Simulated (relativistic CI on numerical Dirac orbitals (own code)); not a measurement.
Electric-dipole lines of Rn¹⁶⁺

Method of calculation: Dirac-Coulomb-Breit CI, orbitals from a KLI potential per configuration, model QED (radiative potential, 1s self-energy scaled to tabulated hydrogen-like ionisation energies), unscaled Slater integrals (own radial code, finite nucleus).

Configuration list (outside the closed core [Kr] 4d10 4f14): 5s²5p⁶5d², 5s²5p⁶5d5f, 5s²5p⁵5d³, 5s²5p⁶5d6s, 5s²5p⁶5f², 5s²5p⁶5d5g, 5s²5p⁶5d6p, 5s5p⁶5d³, 5s²5p⁶6s², 5s²5p⁵5d²5f, 5s²5p⁶5f6s, 5s²5p⁶6s6p, 5s²5p⁶5d6d, 5s²5p⁶5f6p, 5s²5p⁶5g². Double excitations out of closed p, d and f shells are left out; levels of such configurations are missing from the list, as are those of other unlisted configurations, and high levels can miss mixing partners. These lack a partner that the ground configuration has and come out too high: 5s²5p⁵5d²5f.

```tsv
λ vac (nm)	Lower	Upper	A (s⁻¹)	gf	Branching (%)
9.1265	5s²5p⁶5d² ³F2 [1]	5s²5p⁵5d³ ³D°1 [136]	1.21e+12	4.53e+00	60.3
9.2568	5s²5p⁶5d² ³P2 [4]	5s²5p⁵5d³ ³S°1 [146]	1.29e+12	4.97e+00	67.1
9.3410	5s²5p⁶5d² ³P2 [4]	5s²5p⁵5d³ ³F°3 [142]	6.46e+11	5.91e+00	36.9
9.3579	5s²5p⁶5d² ¹G4 [5]	5s²5p⁵5d³ ³F°4 [144]	1.48e+12	1.75e+01	83.0
9.3692	5s²5p⁶5d² ¹G4 [5]	5s²5p⁵5d³ ³F°3 [142]	7.34e+11	6.76e+00	41.9
9.4255	5s²5p⁶5d² ³F4 [7]	5s²5p⁵5d³ ¹F°3 [151]	7.64e+11	7.12e+00	79.7
9.4307	5s²5p⁶5d² ³P2 [8]	5s²5p⁵5d³ ¹D°2 [154]	1.12e+12	7.49e+00	99.1
9.4603	5s²5p⁶5d² ³P2 [8]	5s²5p⁵5d³ ³D°3 [153]	1.11e+12	1.04e+01	85.0
9.4803	5s²5p⁶5d² ³F4 [7]	5s²5p⁵5d³ ¹G°4 [150]	1.52e+12	1.85e+01	93.7
9.4935	5s²5p⁶5d² ³P2 [8]	5s²5p⁵5d³ ¹P°1 [152]	1.48e+12	5.99e+00	95.4
9.5103	5s²5p⁶5d² ³F4 [7]	5s²5p⁵5d³ ³G°5 [149]	1.36e+12	2.03e+01	95.3
9.5287	5s²5p⁶5d² ³F3 [3]	5s²5p⁵5d³ ³D°2 [135]	6.90e+11	4.70e+00	69.2
9.7608	5s²5p⁶5d² ³F2 [1]	5s²5p⁵5d³ ³F°2 [118]	1.09e+12	7.80e+00	84.2
9.9469	5s²5p⁶5d² ³F3 [3]	5s²5p⁵5d³ ³H°4 [125]	3.68e+11	4.91e+00	83.0
10.060	5s²5p⁶5d² ¹G4 [5]	5s²5p⁵5d³ ³I°5 [130]	3.85e+11	6.42e+00	96.0
10.110	5s²5p⁶5d² ³F3 [3]	5s²5p⁵5d³ ³G°4 [120]	4.13e+11	5.69e+00	83.7
10.127	5s²5p⁶5d² ³F3 [3]	5s²5p⁵5d³ ⁵G°3 [119]	4.69e+11	5.05e+00	53.3
10.169	5s²5p⁶5d² ¹G4 [5]	5s²5p⁵5d³ ³G°5 [124]	5.69e+11	9.71e+00	94.0
10.292	5s²5p⁶5d² ³P2 [4]	5s²5p⁵5d³ ⁵G°3 [119]	3.99e+11	4.43e+00	45.3
10.744	5s²5p⁶5d² ³F2 [1]	5s²5p⁶5d5f ¹F°3 [101]	3.59e+11	4.35e+00	47.3
10.812	5s²5p⁶5d² ³F2 [1]	5s²5p⁶5d5f ³G°3 [99]	1.17e+12	1.44e+01	89.8
11.113	5s²5p⁶5d² ³P0 [2]	5s²5p⁶5d5f ³D°1 [102]	7.92e+11	4.40e+00	65.1
11.242	5s²5p⁶5d² ³F3 [3]	5s²5p⁶5d5f ³G°4 [104]	5.24e+11	8.93e+00	70.5
11.300	5s²5p⁶5d² ¹G4 [5]	5s²5p⁶5d5f ¹H°5 [111]	3.31e+11	6.97e+00	60.8
11.483	5s²5p⁶5d² ³P2 [4]	5s²5p⁶5d5f ¹F°3 [101]	3.18e+11	4.41e+00	42.0
11.604	5s²5p⁶5d² ¹G4 [5]	5s²5p⁶5d5f ³G°5 [98]	3.03e+11	6.73e+00	57.3
11.769	5s²5p⁶5d² ³F3 [3]	5s²5p⁶5d6p ³F°3 [93]	2.65e+11	3.85e+00	48.8
12.144	5s²5p⁶5d² ³P2 [8]	5s²5p⁶5d5f ³D°3 [105]	3.94e+11	6.09e+00	88.9
12.160	5s²5p⁶5d² ³F4 [7]	5s²5p⁶5d5f ³G°5 [98]	2.26e+11	5.51e+00	42.7
12.284	5s²5p⁶5d² ³F4 [7]	5s²5p⁶5d5f ³F°4 [96]	3.65e+11	7.44e+00	90.6
```

Terms are leading LS components. Brackets give the number of a level in order of energy, since labels repeat. The list gives strong lines, with weight on those to low levels, without lines whose two gauges differ by over a factor of 2.5, among the lowest 200 of 754 levels, so that lines to higher ones, which can be the strongest, are missing. Levels whose partners in the same complex of configurations lie outside the list can be far off, and so can their lines. Rates are taken at the computed energies, electric ones in the length gauge.

At this charge energies of transitions that change n are usually good to better than 1 %, and those within a shell (Δn = 0) to a few per cent. Terms inside the open d or f shell come out 10 to 20 % too wide with unscaled integrals.

LS names give the leading component of a level, which can be under half, so a name can repeat, a term be missing and a line seem to break the LS rules.

Timing: the run behind this took 1.7 s on one thread of Intel Xeon 6975P-C (Granite Rapids). The host was shared, so the time is rough.
